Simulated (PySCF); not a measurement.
Isomers of C2H4OS. All species are isolated molecules in the gas phase. One relaxed conformer stands for each flexible species; it need not be the lowest. Strings in code marks are SMILES. All members: neutral, multiplicity 1. Level: r2SCAN-D4/def2-TZVP (PySCF). Delta-SCF ions had no search for a lower state.  The removal energy is E(N − 1 electrons) − E(N electrons) at the parent's geometry; ε(HOMO) is measured against the vacuum level.

```json
[
 {"species": "`O/C=C/S` (H–O–C–C torsion -180°, C–C–S–H torsion 0°)", "−ε(HOMO) (eV)": "4.88", "vertical ionisation energy (Delta-SCF) (eV)": "7.89"},
 {"species": "`C1OCS1`", "−ε(HOMO) (eV)": "5.59", "vertical ionisation energy (Delta-SCF) (eV)": "withheld"},
 {"species": "`CC(O)=S` (S–C–O–H torsion 0°)", "−ε(HOMO) (eV)": "5.75", "vertical ionisation energy (Delta-SCF) (eV)": "8.99"},
 {"species": "`COC=S` (C–O–C–S torsion 0°)", "−ε(HOMO) (eV)": "5.77", "vertical ionisation energy (Delta-SCF) (eV)": "9.04"},
 {"species": "`O/C=C\\S` (H–O–C–C torsion 0°, C–C–S–H torsion -99°)", "−ε(HOMO) (eV)": "6.02", "vertical ionisation energy (Delta-SCF) (eV)": "9.08"},
 {"species": "`CC(=O)S` (O–C–S–H torsion 0°)", "−ε(HOMO) (eV)": "6.53", "vertical ionisation energy (Delta-SCF) (eV)": "9.82"}
]
```

Question: Fit vertical ionisation energy (Delta-SCF) = a + b·x to the 5 complete rows by least squares, with x = −ε(HOMO) in eV. Give a, b and the rms residual, and predict the withheld value.

Answer: Means of the 5 rows: x̄ = 5.79, ȳ = 8.964 eV. Σ(x − x̄)² = 1.4306 and Σ(x − x̄)(y − ȳ) = 1.6349, so b = 1.143 and a = ȳ − b·x̄ = 2.346 eV. The rms residual is 0.087 eV. At x = 5.59 the line gives 8.74 eV. The run for `C1OCS1` gave 8.77 eV, so the line is off by 0.03 eV, within twice the rms residual.

Codes: PySCF.
